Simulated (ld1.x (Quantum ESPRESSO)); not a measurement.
**Pseudopotential generation for Be (Z = 4): TM, LDA (PZ), non-relativistic.**

ld1.x (Quantum ESPRESSO) 7.5 was run on this input:

```
&input
   title='Be', zed=4., rel=0, dft='PZ', iswitch=3,
   config='[He] 2s1 2p0 3d-2',
   nld=3, rlderiv=3.70, eminld=-11.0, emaxld=5.0, deld=0.04
 /
 &inputp
   pseudotype=2, tm=.true., lloc=1,
   nlcc=.false.,
   file_pseudopw='Be.UPF', file_wfcaegen='ae.wfc', file_wfcncgen='nc.wfc', file_beta='beta', file_chi='chi'
 /
3
1S  1  0   2.00   0.00  0.45  0.45  0.0
3D  3  2  -2.00   0.50  3.40  3.40  0.0
2P  2  1   0.00   0.00  3.15  3.15  0.0
 &test
   configts(1)='1s2 2s1 2p0'
 /
```

Command:

```bash
ld1.x < Be.in > Be.out
```

The program printed (shortened: banner, matrices, multipoles, cross overlaps and the repeated all-electron block are left out):

```
Program LD1 v.7.5
     --------------------------- All-electron run ----------------------------

     Be

     atomic number is  4.00
     dft =PZ   lsd =0 sic =0 latt =0  beta=0.20 tr2=1.0E-14
     Exchange-correlation= PZ
                           (   1   1   0   0   0   0   0)
     mesh =1041 r(mesh) = 100.85720 a.u. xmin = -7.00 dx = 0.01250
     1 Ry =  13.60569312 eV

     n l     nl                  e(Ry)          e(Ha)          e(eV)
     1 0     1S 1( 2.00)        -8.5548        -4.2774      -116.3935
     2 0     2S 1( 1.00)        -1.0029        -0.5014       -13.6451
     2 1     2P 1( 0.00)        -0.7221        -0.3610        -9.8242

     final scf error:  7.4E-17 reached in  14 iterations

     Etot =     -28.192822 Ry,     -14.096411 Ha,    -383.582879 eV

     Ekin =      27.958061 Ry,      13.979030 Ha,     380.388791 eV
     Encl =     -63.095663 Ry,     -31.547832 Ha,    -858.460233 eV
     Eh   =      11.530849 Ry,       5.765425 Ha,     156.885195 eV
     Exc  =      -4.586068 Ry,      -2.293034 Ha,     -62.396633 eV

     normalization and overlap integrals

     s(1S/1S) =  1.000000  <r> =   0.4238  <r2> =    0.2448  r(max) =   0.2695
     s(2S/2S) =  1.000000  <r> =   2.2989  <r2> =    6.2270  r(max) =   1.8940
     s(2P/2P) =  1.000000  <r> =   2.3851  <r2> =    6.9505  r(max) =   1.8705

     ------------------------ End of All-electron run ------------------------

     --------------------- Generating NC pseudopotential ---------------------

      Generating local pot.: lloc=1, matching radius rcloc =   3.1500

      Wfc   1S  rcut= 0.456  Using Troullier-Martins method

      Wfc   3D  rcut= 3.366  Using Troullier-Martins method

       Warning: n=1, l=0 expected 0 nodes, found 1
       Setting wfc to zero for this iteration
       (This warning will only be printed once per wavefunction)

     ------------------- End of pseudopotential generation -------------------

     Computing logarithmic derivative in   3.69683
     Computing logarithmic derivative in   3.69683
     Computing the partial wave expansion
     R is outside the sphere for l=    0 j= 0.00
       no projector for channel:   1
     R is outside the sphere for l=    2 j= 0.00

     ---------------------- Testing the pseudopotential ----------------------

     Be

     atomic number is  4.00   valence charge is  4.00
     dft =PZ   lsd =0 sic =0 latt =0  beta=0.20 tr2=1.0E-14
     mesh =1041 r(mesh) = 100.85720 xmin = -7.00 dx = 0.01250

     n l     nl             e AE (Ry)        e PS (Ry)    De AE-PS (Ry)
     1 0     1S   1( 2.00)       -8.55477       -8.55477       -0.00000
     2 0     2S   1( 1.00)       -1.00290       -1.07604        0.07315  !
     2 1     2P   1( 0.00)       -0.72207       -0.72207        0.00000

     eps = 4.4E-15  iter =  9

     Etot =     -28.192822 Ry,     -14.096411 Ha,    -383.582879 eV
     Etotps =   -28.294660 Ry,     -14.147330 Ha,    -384.968458 eV

     Ekin =      26.105429 Ry,      13.052715 Ha,     355.182457 eV
     Encl =     -27.529969 Ry,     -13.764985 Ha,    -374.564314 eV
     Ehrt =      11.548810 Ry,       5.774405 Ha,     157.129566 eV
     Ecxc =      -4.554802 Ry,      -2.277401 Ha,     -61.971244 eV
     Epseu=     -33.864127 Ry,     -16.932064 Ha,    -460.744923 eV

     ---------------------- End of pseudopotential test ----------------------
```

Generation and configuration tests took about 1.7 s on one core of a shared server CPU.

Transferability test of the new file with ld1.x, input:

```
&input
   title='Be', zed=4., rel=0, dft='PZ', iswitch=2,
   config='[He] 2s1 2p0 3d-2'
 /
 &test
   file_pseudo='Be.UPF', nconf=10,
   configts(1)='1s2 2s1 2p0',
   configts(2)='1s2 2s2 2p0',
   configts(3)='1s2 2s0 2p0',
   configts(4)='1s2 2s1.5 2p0',
   configts(5)='1s2 2s0 2p1',
   configts(6)='1s2 2s0 2p2',
   configts(7)='1s1 2s2 2p0',
   configts(8)='1s2 2s1 2p1',
   configts(9)='1s2 2s1 2p0', lsdts(9)=1,
   configts(10)='1s2 2s1.5 2p0', lsdts(10)=1
 /
```

```bash
ld1.x < Be.test.in > Be.test.out
```

Pseudopotential blocks of its output, shortened (energy terms left out; the distinct warnings before each block abridged to one line each):

```
     Warning: n=1, l=0 expected 0 nodes, found 1
     ---------------------- Testing the pseudopotential ----------------------

     n l     nl             e AE (Ry)        e PS (Ry)    De AE-PS (Ry)
     1 0     1S   1( 2.00)       -8.55477       -8.55477       -0.00000
     2 0     2S   1( 1.00)       -1.00290       -1.07604        0.07315  !
     2 1     2P   1( 0.00)       -0.72207       -0.72207        0.00000

     eps = 6.2E-15  iter =  9

     Etot =     -28.192822 Ry,     -14.096411 Ha,    -383.582879 eV
     Etotps =   -28.294660 Ry,     -14.147330 Ha,    -384.968458 eV

     ---------------------- End of pseudopotential test ----------------------

          ---------------------- Testing the pseudopotential ----------------------

     n l     nl             e AE (Ry)        e PS (Ry)    De AE-PS (Ry)
     1 0     1S   1( 2.00)       -7.71123       -7.65942       -0.05181  !
     2 0     2S   1( 2.00)       -0.41200       -0.44769        0.03569  !
     2 1     2P   1( 0.00)       -0.15478       -0.14114       -0.01365  !

     eps = 9.9E-15  iter = 14

     Etot =     -28.892399 Ry,     -14.446200 Ha,    -393.101117 eV
     Etotps =   -29.048415 Ry,     -14.524208 Ha,    -395.223822 eV
     dEtot_ae =      -0.699578 Ry
     dEtot_ps =      -0.753755 Ry,   Delta E=       0.054178 Ry

     ---------------------- End of pseudopotential test ----------------------

          ---------------------- Testing the pseudopotential ----------------------

     n l     nl             e AE (Ry)        e PS (Ry)    De AE-PS (Ry)
     1 0     1S   1( 2.00)       -9.61157       -9.65046        0.03889  !
     2 0     2S   1( 0.00)       -1.49526       -1.59838        0.10312  !
     2 1     2P   1( 0.00)       -1.24181       -1.23434       -0.00747  !

     eps = 2.5E-15  iter =  9

     Etot =     -26.886355 Ry,     -13.443177 Ha,    -365.807493 eV
     Etotps =   -26.898501 Ry,     -13.449251 Ha,    -365.972752 eV
     dEtot_ae =       1.306467 Ry
     dEtot_ps =       1.396159 Ry,   Delta E=      -0.089692 Ry

     ---------------------- End of pseudopotential test ----------------------

          BEWARE! Errors in PS-KS equations
     ---------------------- Testing the pseudopotential ----------------------

     n l     nl             e AE (Ry)        e PS (Ry)    De AE-PS (Ry)
     1 0     1S   1( 2.00)       -8.10306       -8.07706       -0.02599  !
     2 0     2S   1( 1.50)       -0.69561       -0.74966        0.05405  !
     2 1     2P   1( 0.00)       -0.42186       -0.41451       -0.00736  !

     eps = 1.0E-16  iter = 10

     Etot =     -28.616704 Ry,     -14.308352 Ha,    -389.350097 eV
     Etotps =   -28.750352 Ry,     -14.375176 Ha,    -391.168466 eV
     dEtot_ae =      -0.423883 Ry
     dEtot_ps =      -0.455692 Ry,   Delta E=       0.031810 Ry

     ---------------------- End of pseudopotential test ----------------------

          ---------------------- Testing the pseudopotential ----------------------

     n l     nl             e AE (Ry)        e PS (Ry)    De AE-PS (Ry)
     1 0     1S   1( 2.00)       -8.58616       -8.65911        0.07294  !
     2 0     2S   1( 0.00)       -1.00818       -1.10389        0.09571  !
     2 1     2P   1( 1.00)       -0.72873       -0.75000        0.02126  !

     eps = 9.4E-15  iter = 14

     Etot =     -27.912690 Ry,     -13.956345 Ha,    -379.771496 eV
     Etotps =   -27.940775 Ry,     -13.970387 Ha,    -380.153608 eV
     dEtot_ae =       0.280132 Ry
     dEtot_ps =       0.353885 Ry,   Delta E=      -0.073753 Ry

     ---------------------- End of pseudopotential test ----------------------

          ---------------------- Testing the pseudopotential ----------------------

     n l     nl             e AE (Ry)        e PS (Ry)    De AE-PS (Ry)
     1 0     1S   1( 2.00)       -7.88727       -7.94870        0.06143  !
     2 0     2S   1( 0.00)       -0.48152       -0.55450        0.07298  !
     2 1     2P   1( 2.00)       -0.21966       -0.23248        0.01282  !

     eps = 6.6E-15  iter = 16

     Etot =     -28.372977 Ry,     -14.186489 Ha,    -386.034025 eV
     Etotps =   -28.418739 Ry,     -14.209370 Ha,    -386.656645 eV
     dEtot_ae =      -0.180156 Ry
     dEtot_ps =      -0.124079 Ry,   Delta E=      -0.056076 Ry

     ---------------------- End of pseudopotential test ----------------------

          ---------------------- Testing the pseudopotential ----------------------

     n l     nl             e AE (Ry)        e PS (Ry)    De AE-PS (Ry)
     1 0     1S   1( 1.00)      -10.98235      -11.02335        0.04101  !
     2 0     2S   1( 2.00)       -1.31483       -1.39425        0.07942  !
     2 1     2P   1( 0.00)       -1.04094       -0.98169       -0.05925  !

     eps = 9.1E-15  iter =  9

     Etot =     -19.580094 Ry,      -9.790047 Ha,    -266.400757 eV
     Etotps =   -19.742434 Ry,      -9.871217 Ha,    -268.609502 eV
     dEtot_ae =       8.612727 Ry
     dEtot_ps =       8.552226 Ry,   Delta E=       0.060502 Ry

     ---------------------- End of pseudopotential test ----------------------

          BEWARE! Errors in PS-KS equations
     ---------------------- Testing the pseudopotential ----------------------

     n l     nl             e AE (Ry)        e PS (Ry)    De AE-PS (Ry)
     1 0     1S   1( 2.00)       -7.80681       -7.81493        0.00812  !
     2 0     2S   1( 1.00)       -0.45126       -0.50863        0.05737  !
     2 1     2P   1( 1.00)       -0.19144       -0.19345        0.00201

     eps = 6.5E-15  iter = 15

     Etot =     -28.633883 Ry,     -14.316942 Ha,    -389.583827 eV
     Etotps =   -28.737510 Ry,     -14.368755 Ha,    -390.993748 eV
     dEtot_ae =      -0.441062 Ry
     dEtot_ps =      -0.442851 Ry,   Delta E=       0.001789 Ry

     ---------------------- End of pseudopotential test ----------------------

          ---------------------- Testing the pseudopotential ----------------------

     n l     nl             e AE (Ry)        e PS (Ry)    De AE-PS (Ry)
     1 0     1S   1( 1.00)       -8.55838       -8.55724       -0.00113
     2 0     2S   1( 1.00)       -1.05094       -1.12837        0.07743  !
     2 1     2P   1( 0.00)       -0.76572       -0.76877        0.00305
     1 0     1S   2( 1.00)       -8.52285       -8.52337        0.00052
     2 0     2S   2( 0.00)       -0.86140       -0.92519        0.06379  !
     2 1     2P   2( 0.00)       -0.59416       -0.58752       -0.00664  !

     eps = 8.6E-15  iter = 11

     Etot =     -28.227777 Ry,     -14.113888 Ha,    -384.058466 eV
     Etotps =   -28.332624 Ry,     -14.166312 Ha,    -385.484986 eV
     dEtot_ae =      -0.034955 Ry
     dEtot_ps =      -0.037964 Ry,   Delta E=       0.003009 Ry

     ---------------------- End of pseudopotential test ----------------------

          BEWARE! Errors in PS-KS equations
     ---------------------- Testing the pseudopotential ----------------------

     n l     nl             e AE (Ry)        e PS (Ry)    De AE-PS (Ry)
     1 0     1S   1( 1.00)       -8.10822       -8.08191       -0.02632  !
     2 0     2S   1( 1.00)       -0.71651       -0.77244        0.05593  !
     2 1     2P   1( 0.00)       -0.44020       -0.43373       -0.00648  !
     1 0     1S   2( 1.00)       -8.09273       -8.06693       -0.02580  !
     2 0     2S   2( 0.50)       -0.66881       -0.72050        0.05168  !
     2 1     2P   2( 0.00)       -0.39839       -0.39009       -0.00830  !

     eps = 6.1E-15  iter = 10

     Etot =     -28.622613 Ry,     -14.311306 Ha,    -389.430484 eV
     Etotps =   -28.756786 Ry,     -14.378393 Ha,    -391.256009 eV
     dEtot_ae =      -0.429791 Ry
     dEtot_ps =      -0.462126 Ry,   Delta E=       0.032335 Ry

     ---------------------- End of pseudopotential test ----------------------
```
